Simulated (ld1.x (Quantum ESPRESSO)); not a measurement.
## Which change was made? (Po, TM)

Po (Z = 84), norm-conserving Troullier–Martins (Kleinman–Bylander form), made with ld1.x (Quantum ESPRESSO) 7.5 (LDA (PZ), non-relativistic). Core [Xe] 4f14 5d10, reference 6s2 6p3.75 (charge +0.25). Waves: 6p (bound): rc 2.25 bohr; 6s (bound): rc 2.20 bohr. Local part: the s channel. Core correction: a·sin(br)/r model core inside 1.45 bohr.

Cutoffs, loose and tight: the cutoffs (Ry, on a coarse ladder) from which the occupation-weighted sum of valence levels, in a spherical-Bessel basis at the reference potential, stays within 10 and 1 mRy of its value at 400 Ry. They do not see the model core or the augmentation charge, which bear on the density cutoff. Test errors are all-electron minus pseudo excitation energies from the reference, over the configurations 6s2 6p4; 6s2 6p3; 6s2 6p2; 6s1 6p4; 6s2 6p1; 6s0 6p6; 6s2 6p0 (two spin-polarised tests are not counted in the largest error); variants that change the core or the reference have their own tests.

The base gives: outcome: generated; cutoff, loose: 21 Ry; cutoff, tight: 40 Ry; bound ghosts: d; largest test error (meV): -184.

(1) After one change the result is: outcome: generated; cutoff, loose: 90 Ry; cutoff, tight: 140 Ry; bound ghosts: p, d; largest test error (meV): -190. Which change was it?
A. all radii but the core radius scaled by about 0.75 (s 1.64, p 1.68 bohr)
B. all radii but the core radius scaled by about 1.18 (s 2.60, p 2.66 bohr)
C. all radii but the core radius scaled by about 1.37 (s 3.00, p 3.08 bohr)
D. all radii but the core radius scaled by about 0.85 (s 1.88, p 1.92 bohr)

Results:

(1) A. The others give: all radii but the core radius scaled by about 1.18 (s 2.60, p 2.66 bohr) → outcome: generated; cutoff, loose: 18 Ry; cutoff, tight: 30 Ry; bound ghosts: d; largest test error (meV): -152 | all radii but the core radius scaled by about 0.85 (s 1.88, p 1.92 bohr) → outcome: generated; cutoff, loose: 30 Ry; cutoff, tight: 70 Ry; bound ghosts: d; largest test error (meV): -207 | all radii but the core radius scaled by about 1.37 (s 3.00, p 3.08 bohr) → outcome: generated; cutoff, loose: 12 Ry; cutoff, tight: 21 Ry; bound ghosts: d; largest test error (meV): -121.

Cost: 5 timed runs behind this took 1.5 to 1.6 s of wall time each (median 1.6 s), on one thread (processor not recorded).
